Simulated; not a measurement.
Reactions of `C=CB(C)BCl`.

Program: an electronic-structure code. Geometries: PBE0-D4/def2-TZVP. ΔE: electronic, gas phase. CBS: MP2 limit from def2 TZ/QZ plus the TZ coupled-cluster correction, frozen cores. Each species was taken in one conformer, which may not be the lowest.

Task: Order these by ΔE at CCSD(T)/CBS, lowest first. (Estimate.)
A. `C=CB(C)BCl` + `BS[SiH2]C` → `BB(C)BCl` + `C=CS[SiH2]C`
B. `C=CB(C)BCl` + `CS[SiH3]` → `C=CB(C)[SiH3]` + `CSBCl`
C. `C=CB(C)BCl` + `[SiH3]CS` → `SCBCl` + `C=CB(C)[SiH3]`
D. `C=CB(C)BCl` + `C=CC=N` → `C=CBCl` + `C=CB(C)C=N`
E. `C=CB(C)BCl` + `CC(O)(F)C=N` → `CC(O)(F)BCl` + `C=CB(C)C=N`
F. `C=CB(C)BCl` + `CC#CC[SiH3]` → `CB([SiH3])BCl` + `C=CCC#CC`
G. `C=CB(C)BCl` + `C=C(F)Cl` → `CB(F)BCl` + `C=CC(=C)Cl`

Result: G (-195.2 kJ/mol), D (-63.1 kJ/mol), B (-30.7 kJ/mol), E (-16.0 kJ/mol), C (-6.2 kJ/mol), F (+59.4 kJ/mol), A (+152.7 kJ/mol).

Largest T1 diagnostic: 0.014, for `BB(C)BCl`.

Wall-clock times of runs on species here: PBE0-D4/def2-TZVP vibrational analysis (13 runs), 39 s to 3.3 min each. They ran on 2 to 4 threads of various Arm Neoverse and Intel Xeon processors (where recorded). Some shared hosts; development build.
